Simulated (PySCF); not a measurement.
Mapped SMILES: `[CH3:1][c:2]1[cH:3][n:4][p:5][c:6]([CH3:7])[cH:8]1`. Each H is labelled by its parent atom.

All values are calculated (PySCF): structure optimised with PBE0-D3(BJ)/def2-TZVP, NMR shieldings at B97-2/pcSseg-2/GIAO. Fast rotation and ring inversion assumed for equivalent nuclei, in vacuum, a single conformation, non-relativistic Hamiltonian.

Referencing at the same level of theory: ¹³C, ¹H vs TMS; ¹⁵N vs NH3; ³¹P vs H3PO4.

| atoms | nucleus | count | δ (ppm) |
| --- | --- | --- | --- |
| H(C3) | ¹H | 1 | 9.62 |
| C1 | ¹³C | 1 | ? |
| C2 | ¹³C | 1 | ? |
| H(C7) | ¹H | 3 | ? |
| P5 | ³¹P | 1 | 276.4 |
| N4 | ¹⁵N | 1 | 405.5 |
| C7 | ¹³C | 1 | ? |
| C6 | ¹³C | 1 | 184.4 |
| C8 | ¹³C | 1 | 146.8 |
| H(C1) | ¹H | 3 | 2.47 |
| C3 | ¹³C | 1 | 164.2 |
| H(C8) | ¹H | 1 | 7.88 |

Q: Estimate the values marked ?.

A: 
- C2: 137.0 ppm, substituted aromatic carbon
- C1: 23.9 ppm, methyl carbon on an aromatic ring; saturated and bonded to C and H only
- C7: 22.1 ppm, methyl carbon on an aromatic ring; a saturated carbon with 1 carbon neighbour and no heteroatom attached
- H(C7): 2.60 ppm, hydrogen on a methyl carbon on an aromatic ring; benzylic-type position, deshielded by the ring

Shifts are as computed. Against solution values, carbons near 30 ppm lie about +3 ppm off and those near 130 ppm about +7 ppm. Of 1309 compounds with measured shifts, 239 miss one by over three times the rms of a fit or turn the order of signals round; such compounds aren't used in these exercises. Experimental scales use liquid or dissolved standards, which lie at an offset from isolated NH3 (liquid NH3: subtract about 20 ppm) and H3PO4. Unscaled 15N shifts of sp2 nitrogen come out 20 to 40 ppm too high even then.

Cost: the B97-2/pcSseg-2 NMR shielding run behind this (16 atoms in its input) took 2.5 min of wall time on 2 threads of Intel Xeon at 2.5 GHz, with a peak memory of 2.7 GiB. The host was shared, so the time is rough.
